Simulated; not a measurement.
Results of a calculation; reference values are marked as such.
Species: Ni XV. Configuration: [Ne] 3s2 3p2 (the NIST ground configuration).

Code: a radial shooting solver on a logarithmic mesh with Libxc functionals. Model: scalar-relativistic Kohn-Sham, PBEsol, spin-polarised, spherical densities, point nucleus; open shells are filled with parallel spins first.

Energy parts (Ry):
part                       energy
total                 -2854.90239
kinetic                2897.91246
electron-nucleus      -6349.23736
Hartree                 692.85810
exchange-correlation    -96.43559

Orbitals (lengths in bohr, moments of r in powers of bohr; r(max) is where P^2 peaks):
[
 {"orbital": "1s up", "occ.": "1", "eigenvalue (Ry)": "-637.0411", "r(max)": "0.03542", "<1/r>": "28.07", "<r>": "0.05412"},
 {"orbital": "1s down", "occ.": "1", "eigenvalue (Ry)": "-636.9113", "r(max)": "0.03542", "<1/r>": "28.08", "<r>": "0.05411"},
 {"orbital": "2s up", "occ.": "1", "eigenvalue (Ry)": "-105.1281", "r(max)": "0.2039", "<1/r>": "6.119", "<r>": "0.2429"},
 {"orbital": "2s down", "occ.": "1", "eigenvalue (Ry)": "-105.0133", "r(max)": "0.2039", "<1/r>": "6.121", "<r>": "0.2427"},
 {"orbital": "2p up", "occ.": "3", "eigenvalue (Ry)": "-95.31386", "r(max)": "0.1640", "<1/r>": "6.003", "<r>": "0.2130"},
 {"orbital": "2p down", "occ.": "3", "eigenvalue (Ry)": "-95.15965", "r(max)": "0.1642", "<1/r>": "6.003", "<r>": "0.2129"},
 {"orbital": "3s up", "occ.": "1", "eigenvalue (Ry)": "-35.69771", "r(max)": "0.5877", "<1/r>": "2.285", "<r>": "0.6326"},
 {"orbital": "3s down", "occ.": "1", "eigenvalue (Ry)": "-35.12222", "r(max)": "0.5879", "<1/r>": "2.278", "<r>": "0.6346"},
 {"orbital": "3p up", "occ.": "2", "eigenvalue (Ry)": "-32.66779", "r(max)": "0.5765", "<1/r>": "2.204", "<r>": "0.6265"},
 {"orbital": "3p down", "occ.": "0", "eigenvalue (Ry)": "-32.09922", "r(max)": "0.5766", "<1/r>": "2.198", "<r>": "0.6286"}
]

The highest occupied level is 3p up at -444.47 eV. Summed over all electrons, <r^2> = 2.295 bohr^2, which gives a Langevin (diamagnetic) susceptibility term of -1.82 x 10^-6 cm^3/mol.

Time and hardware: the calculation behind this took 0.14 s of wall time on one thread of Arm Neoverse N1. The host was shared with other jobs, which can slow a run.
